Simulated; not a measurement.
Reaction (formal exchange of groups at the Si–C bond): `CC(=S)[SiH](F)Cl` + `B1CO1` → `F[Si@H](Cl)[C@H]1BO1` + `CC=S`

Isolated molecules relaxed with PBE0-D4/def2-TZVP; ΔE leaves out vibrations. CCSD(T)/CBS adds triple-zeta CCSD(T) − MP2 to the extrapolated MP2 energy (def2 sets, frozen cores). Functionals use def2-TZVPP. B3LYP here is the variant with VWN-RPA as its local correlation; programs differ in this. Each species was taken in one conformer, which may not be the lowest.

Question: Is it downhill or uphill in electronic energy at CCSD(T)/CBS, and by how much? (An estimate is asked.)

Answer: the program gave: Nearly level: ΔE = 0.00 eV.

Question: What do these levels give: B3LYP-D4, PBE0, B3LYP, SCS-MP2/def2-TZVPP, MP2/def2-QZVPP, HF/CBS(def2)? (Best estimate.)

Answer: Computed: B3LYP-D4 0.01, PBE0 -0.02, B3LYP -0.05, SCS-MP2/def2-TZVPP 0.00, MP2/def2-QZVPP 0.03, HF/CBS(def2) -0.10 eV.

Largest T1 diagnostic among the species: 0.016.

In def2-TZVPP, CCSD(T) changes the Hartree–Fock value by +0.08 eV (the triples alone add +0.02 eV) and MP2 changes it by +0.12 eV. The D4 term adds +0.06 eV with B3LYP and +0.03 eV with PBE0; it sums over pairs of atoms, weighted by their polarisabilities, and B3LYP, whose exchange is more repulsive, gets the larger term.

Wall-clock times of runs on species here (6 to 10 atoms): PBE0-D4/def2-TZVPP single point (4 runs), 1 to 14 s each; CCSD(T)/def2-TZVPP single point (4 runs), 8 s to 6.7 min each. They ran on 2 to 4 threads of Arm Neoverse V1 or Arm Neoverse V2 (where recorded). Some hosts were shared, so the times are rough. The program was a development build.
